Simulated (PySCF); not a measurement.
Isomers of C10H14, mass 134.110 u with the commonest isotopes. Theory: PBE0/pcSseg-1 in PySCF (dipole) on a GFN2-xTB geometry, gas phase. One conformer each, none proved a minimum here; rigid rotors.

Question: Order these by rotational constant B, largest first.
A. `[CH:1]#[C:2][C@@H:3]1[CH2:4][CH:5]=[CH:6][CH2:7][CH2:8][C@H:9]1[CH3:10]` with C2–C3–C4–C5 155°, C3–C4–C5–C6 32°, C5–C6–C7–C8 31°, C6–C7–C8–C9 -82°
B. `[CH:1]1=[CH:2][C:3]([CH:4]2[CH2:5][CH2:6][CH2:7][CH2:8]2)=[CH:9][CH2:10]1` with C2–C3–C4–C5 54°, C1–C2–C3–C4 180°, C3–C4–C5–C6 145°, C4–C5–C6–C7 6°, C5–C6–C7–C8 -30°
C. `[CH:1]#[C:2]/[C:3]([CH2:4][CH3:5])=[C:6](\[CH3:7])[CH2:8][CH:9]=[CH2:10]` with C2–C3–C4–C5 84°, C3–C6–C8–C9 -95°, C6–C8–C9–C10 -117°
D. `[CH2:1]=[CH:2][C@@H:3]1[CH2:4][C@@H:5]2[CH:6]=[CH:7][C@@:8]1([CH3:9])[CH2:10]2` with C1–C2–C3–C4 -127°
E. `[CH2:1]=[CH:2][C@@H:3]1[CH2:4][CH2:5][C@@H:6]1[CH:7]=[C:8]1[CH2:9][CH2:10]1` with C1–C2–C3–C4 -129°, C5–C6–C7–C8 146°, C2–C3–C4–C5 -134°, C3–C4–C5–C6 13°, C4–C5–C6–C7 103°, C7–C8–C9–C10 -179°
F. `[CH3:1][CH:2]([CH3:3])[C:4]1=[CH:5][CH:6]=[CH:7][CH2:8][CH:9]=[CH:10]1` with C1–C2–C4–C5 130°, C4–C5–C6–C7 36°, C6–C7–C8–C9 -70°, C7–C8–C9–C10 71°, C2–C4–C10–C9 150°

Answer: D (1286 MHz), A (1144 MHz), F (923.0 MHz), E (880.3 MHz), C (834.8 MHz), B (785.3 MHz).

Question: Order these by rotational constant A, smallest first.
A. `[CH2:1]=[CH:2][C@@H:3]1[CH2:4][C@@H:5]2[CH:6]=[CH:7][C@@:8]1([CH3:9])[CH2:10]2` with C1–C2–C3–C4 -127°
B. `[CH:1]#[C:2][C@@H:3]1[CH2:4][CH:5]=[CH:6][CH2:7][CH2:8][C@H:9]1[CH3:10]` with C2–C3–C4–C5 155°, C3–C4–C5–C6 32°, C5–C6–C7–C8 31°, C6–C7–C8–C9 -82°
C. `[CH:1]1=[CH:2][C:3]([CH:4]2[CH2:5][CH2:6][CH2:7][CH2:8]2)=[CH:9][CH2:10]1` with C2–C3–C4–C5 54°, C1–C2–C3–C4 180°, C3–C4–C5–C6 145°, C4–C5–C6–C7 6°, C5–C6–C7–C8 -30°
D. `[CH3:1][CH:2]([CH3:3])[C:4]1=[CH:5][CH:6]=[CH:7][CH2:8][CH:9]=[CH:10]1` with C1–C2–C4–C5 130°, C4–C5–C6–C7 36°, C6–C7–C8–C9 -70°, C7–C8–C9–C10 71°, C2–C4–C10–C9 150°
E. `[CH:1]#[C:2]/[C:3]([CH2:4][CH3:5])=[C:6](\[CH3:7])[CH2:8][CH:9]=[CH2:10]` with C2–C3–C4–C5 84°, C3–C6–C8–C9 -95°, C6–C8–C9–C10 -117°

Answer: E (1916 MHz), B (2013 MHz), A (2098 MHz), D (2572 MHz), C (3562 MHz).

Question: Order these by out-of-plane moment Σ m c² = (Ia + Ib − Ic)/2, largest first.
A. `[CH2:1]=[CH:2][C@@H:3]1[CH2:4][C@@H:5]2[CH:6]=[CH:7][C@@:8]1([CH3:9])[CH2:10]2` with C1–C2–C3–C4 -127°
B. `[CH:1]#[C:2]/[C:3]([CH2:4][CH3:5])=[C:6](\[CH3:7])[CH2:8][CH:9]=[CH2:10]` with C2–C3–C4–C5 84°, C3–C6–C8–C9 -95°, C6–C8–C9–C10 -117°
C. `[CH2:1]=[CH:2][C@@H:3]1[CH2:4][CH2:5][C@@H:6]1[CH:7]=[C:8]1[CH2:9][CH2:10]1` with C1–C2–C3–C4 -129°, C5–C6–C7–C8 146°, C2–C3–C4–C5 -134°, C3–C4–C5–C6 13°, C4–C5–C6–C7 103°, C7–C8–C9–C10 -179°
D. `[CH3:1][CH:2]([CH3:3])[C:4]1=[CH:5][CH:6]=[CH:7][CH2:8][CH:9]=[CH:10]1` with C1–C2–C4–C5 130°, C4–C5–C6–C7 36°, C6–C7–C8–C9 -70°, C7–C8–C9–C10 71°, C2–C4–C10–C9 150°
E. `[CH:1]#[C:2][C@@H:3]1[CH2:4][C:5](=[CH2:6])[C@@H:7]([CH2:8][CH3:9])[CH2:10]1` with C5–C7–C8–C9 -169°, C2–C3–C4–C5 -152°, C3–C4–C5–C6 -169°, C4–C5–C7–C8 -109°, C5–C7–C10–C3 -31°
F. `[CH:1]1=[CH:2][C:3]([CH:4]2[CH2:5][CH2:6][CH2:7][CH2:8]2)=[CH:9][CH2:10]1` with C2–C3–C4–C5 54°, C1–C2–C3–C4 180°, C3–C4–C5–C6 145°, C4–C5–C6–C7 6°, C5–C6–C7–C8 -30°
G. `[CH:1]#[C:2][C@@H:3]1[CH2:4][CH:5]=[CH:6][CH2:7][CH2:8][C@H:9]1[CH3:10]` with C2–C3–C4–C5 155°, C3–C4–C5–C6 32°, C5–C6–C7–C8 31°, C6–C7–C8–C9 -82°

Answer: A (82.88 u·Å²), D (59.44 u·Å²), B (49.39 u·Å²), C (44.09 u·Å²), G (33.06 u·Å²), E (28.41 u·Å²), F (25.25 u·Å²).

| SMILES | point group | Ia (u·Å²) | Ib (u·Å²) | Ic (u·Å²) | κ | μa (D) | μb (D) | μc (D) |
| --- | --- | --- | --- | --- | --- | --- | --- | --- |
| C#C/C(CC)=C(\C)CC=C | C1 | 263.77 | 605.36 | 770.35 | -0.72 | 0.57 | 0.35 | 0.29 |
| C=C[C@@H]1CC[C@@H]1C=C1CC1 | C1 | 265.53 | 574.12 | 751.47 | -0.66 | 0.19 | 0.17 | 0.21 |
| C=C[C@@H]1C[C@@H]2C=C[C@@]1(C)C2 | C1 | 240.84 | 393.01 | 468.10 | -0.60 | 0.26 | 0.07 | 0.24 |
| C1=CC(C2CCCC2)=CC1 | C1 | 141.87 | 643.53 | 734.89 | -0.93 | 0.00 | 0.17 | 0.08 |
| CC(C)C1=CC=CCC=C1 | C1 | 196.48 | 547.56 | 625.16 | -0.87 | 0.12 | 0.18 | 0.08 |
| C#C[C@@H]1CC=CCC[C@H]1C | C1 | 251.08 | 441.87 | 626.84 | -0.44 | 0.58 | 0.39 | 0.18 |
| C#C[C@@H]1CC(=C)[C@@H](CC)C1 | C1 | 251.37 | 550.53 | 745.07 | -0.64 | 0.66 | 0.17 | 0.04 |

Time and hardware: 7 timed runs behind this (PBE0/pcSseg-1 NMR shielding; inputs of 24 atoms) took 40 s to 2.5 min of wall time each (median 54 s), on one thread of various Arm Neoverse and Intel Xeon processors (where recorded). Some hosts were shared with other jobs.
